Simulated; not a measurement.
Species: Ra XXVII. Configuration: [Kr] 4d10 4f14 5s2 (the NIST ground configuration).

Method: scalar-relativistic Kohn-Sham, r2SCAN, spin-polarised, spherical densities, finite nucleus; meta-GGA in the generalised Kohn-Sham scheme; Fermi nuclear charge, rms radius 5.7211 fm; computed with a radial shooting solver on a logarithmic mesh with Libxc functionals.

Energy parts (hartree):
part                       energy
total                 -24683.6797
kinetic                28546.4944
electron-nucleus      -60495.0310
Hartree                 7675.8186
exchange-correlation    -410.9616

Orbitals (lengths in bohr, moments of r in powers of bohr; <r^-3> diverges for s and p1/2):
\begin{tabular}{lrrrrrr}
orbital & occ. & eigenvalue (hartree) & <1/r> & <r^-3> & <r> & <r^2> \\ \hline
1s & 2 & -3856.560 & 113.5 & - & 0.01456 & 0.0002963 \\
2s & 2 & -730.6309 & 26.75 & - & 0.06117 & 0.004449 \\
2p & 6 & -619.8024 & 22.84 & 39460 & 0.05637 & 0.003893 \\
3s & 2 & -200.1144 & 9.911 & - & 0.1575 & 0.02842 \\
3p & 6 & -168.8312 & 8.796 & 9452 & 0.1608 & 0.03000 \\
3d & 10 & -139.7714 & 8.194 & 1089 & 0.1460 & 0.02492 \\
4s & 2 & -67.25817 & 4.322 & - & 0.3416 & 0.1315 \\
4p & 6 & -56.89705 & 3.858 & 2462 & 0.3646 & 0.1507 \\
4d & 10 & -45.77735 & 3.501 & 259.5 & 0.3772 & 0.1632 \\
4f & 14 & -33.80675 & 3.179 & 57.95 & 0.3721 & 0.1609 \\
5s & 2 & -30.57999 & 2.106 & - & 0.6692 & 0.4982 \\
\end{tabular}

The highest occupied level is 5s at -832.12 eV. For comparison, the ionisation energy in NIST's Atomic Spectra Database is 860 eV (theoretical). In exact Kohn-Sham theory the highest level is minus the ionisation energy, but local and semilocal functionals leave it too shallow, through self-interaction and a potential that decays too fast; potentials with the right tail come closer. Summed over all electrons, <r^2> = 6.568 bohr^2, which gives a Langevin (diamagnetic) susceptibility term of -5.2 x 10^-6 cm^3/mol. The electron density at the nucleus is 4.848e+06 e/bohr^3 (large components only).

Beside tabulated values, note that scalar-relativistic runs lack spin-orbit coupling.

The calculation behind this needed 0.17 s of wall time on one thread (processor not recorded).
